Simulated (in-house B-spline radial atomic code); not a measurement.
Inner levels of protactinium as electrons are removed. A shift is the extra binding of the orbital against the neutral atom ([Rn] 5f2 6d1 7s2). Computed with an all-electron radial atomic-structure program (B-spline basis): non-relativistic Hartree-Fock, average of the configuration, point nuclei.

This level leaves out relativity, spin-orbit splitting included, which matters for heavy ions.

```csv
ion,configuration,shift of 5p (eV),shift of 3s (eV),shift of 2p (eV),radius of 5p (bohr),radius of 3s (bohr),radius of 2p (bohr),Σ<r²> (bohr²),change of density at nucleus (bohr⁻³)
Pa,[Rn] 5f2 6d1 7s2,0,0,0,0.80615,0.17318,0.05872,125.84,-
Pa+,[Rn] 5f2 7s2,7.7566,7.8012,7.8168,0.80619,0.17318,0.05872,99.028,9.329
Pa2+,[Rn] 5f2 6d1,11.494,11.515,11.533,0.80605,0.17318,0.05872,64.973,-12.494
Pa3+,[Rn] 5f2,21.29,21.399,21.45,0.80601,0.17318,0.05872,55.342,-8.795
Pa4+,[Rn] 5f1,37.998,38.981,38.661,0.80366,0.17318,0.058721,50.81,5.617
Pa5+,[Xe] 4f14 5d10 6s2 6p6,55.953,58.142,57.413,0.8009,0.17318,0.058721,46.968,21.748
Pa6+,[Xe] 4f14 5d10 6s2 6p5,70.445,73.204,72.587,0.80142,0.17318,0.058721,42.52,31.04
Pa7+,[Xe] 4f14 5d10 6s2 6p4,85.472,88.896,88.414,0.80077,0.17318,0.058721,38.413,40.858
Pa8+,[Xe] 4f14 5d10 6s2 6p3,101.01,105.19,104.87,0.80001,0.17317,0.058721,34.598,51.233
Pa9+,[Xe] 4f14 5d10 6s2 6p2,117.02,122.08,121.93,0.79914,0.17317,0.058721,31.037,62.119
Pa10+,[Xe] 4f14 5d10 6s2 6p1,133.5,139.53,139.58,0.79817,0.17317,0.058721,27.7,73.53
Pa11+,[Xe] 4f14 5d10 6s2,150.43,157.53,157.81,0.79709,0.17317,0.05872,24.562,85.48
Pa12+,[Xe] 4f14 5d10 6s1,168.57,176.75,177.33,0.79537,0.17317,0.05872,21.875,-16.837
Pa13+,[Xe] 4f14 5d10,187.12,196.47,197.38,0.79357,0.17317,0.05872,19.327,-127.72
```

Run times: 14 timed runs behind this needed 0.09 to 0.17 s of wall time each (median 0.14 s), on one thread (processor not recorded).
